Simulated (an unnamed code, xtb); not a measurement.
Ranking isomers of C4H9FN2Si

6 gas-phase structures of C4H9FN2Si, from a drawn sample of its isomers (lower ones may exist). Each was relaxed with GFN2-xTB; where two conformers were screened, the lower at r2SCAN-D4/def2-SVP is listed:

A. `C=N[Si@H](F)NC1CC1`, a singlet
B. `F/C=C\[C@@H]1CN[SiH2]N1`, a singlet
C. `C#CCN(C)[Si@H](N)F`, a singlet
D. `CC1=NN([SiH3])C[C@@H]1F`, a singlet
E. `C=C(F)[SiH]1NCCN1`, a singlet
F. `CC#CCN[Si@H](N)F`, a singlet

Question: Make a reasoned guess at their ranking by r2SCAN-D4/def2-SVP single-point energy.

Answer: Calculated order at r2SCAN-D4/def2-SVP: F (0.000), A (0.203), C (0.519), E (1.164), B (1.416), D (2.155) eV.

Energies above the lowest of each column, in eV; the last columns are at PBE0-D3(BJ)/def2-SVP geometries and were run for some of them only (a dash: not run or not comparable):

```json
{"structure": "F", "GFN2-xTB": "0.078", "HF/STO-3G": "0.861", "r2SCAN-D4/def2-SVP": "0.000", "PBE0-D3(BJ)/def2-SVP": "0.000", "CCSD(T)/def2-SVP + ΔMP2/def2-TZVPP": "0.000"}
{"structure": "A", "GFN2-xTB": "0.000", "HF/STO-3G": "1.007", "r2SCAN-D4/def2-SVP": "0.203", "PBE0-D3(BJ)/def2-SVP": "0.064", "CCSD(T)/def2-SVP + ΔMP2/def2-TZVPP": "0.374"}
{"structure": "C", "GFN2-xTB": "0.321", "HF/STO-3G": "1.252", "r2SCAN-D4/def2-SVP": "0.519", "PBE0-D3(BJ)/def2-SVP": "0.520", "CCSD(T)/def2-SVP + ΔMP2/def2-TZVPP": "0.478"}
{"structure": "E", "GFN2-xTB": "1.160", "HF/STO-3G": "0.000", "r2SCAN-D4/def2-SVP": "1.164", "PBE0-D3(BJ)/def2-SVP": "–", "CCSD(T)/def2-SVP + ΔMP2/def2-TZVPP": "–"}
{"structure": "B", "GFN2-xTB": "0.756", "HF/STO-3G": "0.401", "r2SCAN-D4/def2-SVP": "1.416", "PBE0-D3(BJ)/def2-SVP": "–", "CCSD(T)/def2-SVP + ΔMP2/def2-TZVPP": "–"}
{"structure": "D", "GFN2-xTB": "0.771", "HF/STO-3G": "0.254", "r2SCAN-D4/def2-SVP": "2.155", "PBE0-D3(BJ)/def2-SVP": "–", "CCSD(T)/def2-SVP + ΔMP2/def2-TZVPP": "–"}
```

CCSD(T)/def2-SVP + ΔMP2/def2-TZVPP puts F lowest of those it was run on; GFN2-xTB picks A, HF/STO-3G picks E. Flexible structures stand in one conformer each, not always the lowest. Frequencies (GFN2-xTB) were run for A, C, F alone. The ΔMP2 step shifts differences by up to 0.194 eV, which makes them less sure. ΔMP2 is the change of the MP2 energy from the smaller to the larger basis.

Over these structures GFN2-xTB departs from r2SCAN-D4/def2-SVP by 0.418 eV on average once a common shift is removed. The r2SCAN-D4/def2-SVP energy: about 1.9 s on a shared host (unnamed code).

Hardware used for the timed runs behind this: 4 threads of Arm Neoverse V2. The machines were shared, and the unnamed code was a development build.
